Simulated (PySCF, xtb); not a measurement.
Al(F)3(SH2) (AlF₃H₂S), SMILES S.[F][Al]([F])[F] (of its parts, which are bonded in the computed structure), neutral, multiplicity 1.

Harmonic wavenumbers (cm⁻¹) from GFN2-xTB run with xtb 6.7.1 at its own minimum, in rising order: 50, 117, 122, 193, 194, 213, 309, 432, 444, 613, 832, 863, 1116, 2393, 2395.

**Question.** What does B3LYP-D3(BJ)/def2-SVP (PySCF) give at its own minimum? (Estimate from the structure and the level; the computed values follow.)

**Answer.** 75, 111, 113, 211, 239, 241, 333, 456, 494, 684, 933, 946, 1183, 2661, 2681. Paired by order, the mean absolute difference is 74 cm⁻¹ and the zero-point energies are 14.7 and 16.2 kcal/mol.
